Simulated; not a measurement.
Kr, configuration [Kr] (the NIST ground configuration).

Method: Dirac Kohn-Sham, B86b exchange with PBE correlation, spin-unpolarised, spherical densities, finite nucleus; Fermi nuclear charge, rms radius 4.1884 fm; computed with a radial shooting solver on a logarithmic mesh with Libxc functionals.

Energy parts (hartree):
| part | energy |
|---|---|
| total | -2790.91570 |
| kinetic | 2866.02356 |
| electron-nucleus | -6742.92743 |
| Hartree | 1183.05311 |
| exchange-correlation | -97.06495 |

Orbitals (lengths in bohr, moments of r in powers of bohr; r(90%) holds 90 % of the orbital's charge):
\begin{tabular}{lrrrrr}
orbital & occ. & eigenvalue (hartree) & <r^2> & r(90%) & <1/r> \\ \hline
1s1/2 & 2 & -520.2064 & 0.002318 & 0.0742 & 36.77 \\
2s1/2 & 2 & -68.49345 & 0.03964 & 0.284 & 8.229 \\
2p1/2 & 2 & -61.89574 & 0.03039 & 0.257 & 8.197 \\
2p3/2 & 4 & -59.91690 & 0.03182 & 0.263 & 7.912 \\
3s1/2 & 2 & -9.69911 & 0.3232 & 0.788 & 2.714 \\
3p1/2 & 2 & -7.36931 & 0.3332 & 0.813 & 2.599 \\
3p3/2 & 4 & -7.07835 & 0.3462 & 0.829 & 2.530 \\
3d3/2 & 4 & -3.01959 & 0.3778 & 0.907 & 2.282 \\
3d5/2 & 6 & -2.97173 & 0.3831 & 0.913 & 2.264 \\
4s1/2 & 2 & -0.84756 & 2.835 & 2.34 & 0.8507 \\
4p1/2 & 2 & -0.35626 & 4.309 & 2.95 & 0.6960 \\
4p3/2 & 4 & -0.33286 & 4.534 & 3.03 & 0.6775 \\
\end{tabular}

The highest occupied level is 4p3/2 at -9.057 eV. For comparison, the ionisation energy in NIST's Atomic Spectra Database is 14.000 eV (measured). In exact Kohn-Sham theory the highest level is minus the ionisation energy, but local and semilocal functionals leave it too shallow, through self-interaction and a potential that decays too fast; potentials with the right tail come closer.

Timing: the run behind this needed 0.13 s of wall time on one thread (processor not recorded).
